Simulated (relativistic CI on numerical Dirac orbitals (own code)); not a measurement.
## Bk4+ (5f7) in a crystal field

Calculated by Dirac-Coulomb-Breit CI, separate exchange-only KLI orbitals for each configuration, a model potential for QED, valence Slater integrals scaled by 0.85, one configuration in a parametric crystal field (own radial code).

Field parameters in Wybourne normalisation; cubic f-shell fields have B⁴₄ = √(5/14) B⁴₀ and B⁶₄ = −√(7/2) B⁶₀. The field is a parameter set, without covalency.

S and J are read from ⟨S²⟩ = S(S + 1) and ⟨J²⟩ = J(J + 1) of each level; they are not fictitious spins.

Oh, B40 = 5860, B60 = 480 cm⁻¹, the lowest 16 levels:

| E (cm⁻¹) | Degeneracy | Irrep | S | J |
| --- | --- | --- | --- | --- |
| 0.0 | 2 | Γ7 | 3.28 | 3.50 |
| 18.4 | 4 | Γ8 | 3.28 | 3.50 |
| 30.6 | 2 | Γ6 | 3.29 | 3.50 |
| 19091 | 2 | Γ7 | 2.02 | 3.52 |
| 19873 | 4 | Γ8 | 2.06 | 3.52 |
| 20569 | 2 | Γ6 | 2.10 | 3.53 |
| 23377 | 2 | Γ7 | 2.32 | 2.58 |
| 24014 | 4 | Γ8 | 2.32 | 2.68 |
| 24697 | 2 | Γ7 | 2.23 | 3.51 |
| 24838 | 4 | Γ8 | 2.21 | 3.55 |
| 25013 | 2 | Γ6 | 2.18 | 3.55 |
| 26051 | 4 | Γ8 | 2.17 | 4.29 |
| 26329 | 4 | Γ8 | 2.31 | 2.79 |
| 26758 | 4 | Γ8 | 2.20 | 4.11 |
| 27001 | 2 | Γ6 | 2.16 | 4.56 |
| 27910 | 2 | Γ6 | 2.19 | 7.51 |

Principal g values of the ground doublet: 5.78, 5.78, 5.78.

Oh, B40 = 2120, B60 = 3140 cm⁻¹, the lowest 16 levels:

| E (cm⁻¹) | Degeneracy | Irrep | S | J |
| --- | --- | --- | --- | --- |
| 0.0 | 4 | Γ8 | 3.28 | 3.51 |
| 2.5 | 2 | Γ7 | 3.28 | 3.51 |
| 11.4 | 2 | Γ6 | 3.28 | 3.51 |
| 19076 | 4 | Γ8 | 2.02 | 3.65 |
| 19724 | 2 | Γ7 | 2.08 | 3.59 |
| 20328 | 2 | Γ6 | 2.14 | 3.77 |
| 22954 | 2 | Γ7 | 2.31 | 3.23 |
| 23384 | 4 | Γ8 | 2.32 | 3.19 |
| 24502 | 2 | Γ6 | 2.13 | 3.62 |
| 25126 | 2 | Γ7 | 2.20 | 3.55 |
| 25131 | 4 | Γ8 | 2.24 | 3.67 |
| 25575 | 4 | Γ8 | 2.29 | 3.43 |
| 26400 | 4 | Γ8 | 2.15 | 4.57 |
| 26723 | 4 | Γ8 | 2.22 | 4.23 |
| 26927 | 2 | Γ6 | 2.15 | 4.65 |
| 27984 | 2 | Γ6 | 2.18 | 8.11 |

The next free-ion level lies 19979 cm⁻¹ above the lowest; the field splits the ground level into components whose J stays near 7/2 as long as their spread is small against that gap.

Levels of this model without a field, named by their leading LS term: ⁸S°7/2 0, ⁴D°7/2 19979, ⁶P°5/2 23996, ⁶I°7/2 25009, ⁶P°3/2 26545, ⁶I°9/2 26553, ⁶I°17/2 28253, ⁶I°11/2 28899 cm⁻¹.
